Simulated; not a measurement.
Values are calculated unless marked as measured or tabulated.
Ts, 117 electrons, occupied as [Rn] 5f14 6d10 7p(up 2.5, down 2.5) 7s(up 1, down 1) (fractional occupations, a model configuration). Code: a radial shooting solver on a logarithmic mesh with Libxc functionals. Model: scalar-relativistic Kohn-Sham, BLYP, spin-polarised, spherical densities, point nucleus.

Unscreened Slater integrals over Kohn-Sham orbitals (cm^-1). They are taken over the spin-up orbitals.

| integral | value |
|---|---|
| F0(7p,7p) | 69107 |
| F2(7p,7p) | 37151 |
| F0(7p,7s) | 81039 |
| G1(7p,7s) | 36512 |
| F0(7p,6d) | 85334 |
| F2(7p,6d) | 28475 |
| G1(7p,6d) | 11169 |
| G3(7p,6d) | 9274.4 |
| F0(7p,6p) | 87787 |
| F2(7p,6p) | 21112 |
| G0(7p,6p) | 3064.8 |
| G2(7p,6p) | 4317.8 |
| F0(7s,7s) | 106820 |
| F0(7s,6d) | 120200 |
| G2(7s,6d) | 40576 |
| F0(7s,6p) | 127690 |
| G1(7s,6p) | 17443 |
| F0(6d,6d) | 146390 |
| F2(6d,6d) | 78924 |
| F4(6d,6d) | 53640 |
| F0(6d,6p) | 163820 |
| F2(6d,6p) | 83303 |
| G1(6d,6p) | 95437 |
| G3(6d,6p) | 60705 |
| F0(6p,6p) | 192320 |
| F2(6p,6p) | 105620 |

Derived for the open shells (J is the average intra-shell exchange parameter used in DFT+U). 7p: J = F2/5 = 7430 cm^-1.

Time and hardware: the run behind this took 6.3 s of wall time on one thread (processor not recorded).
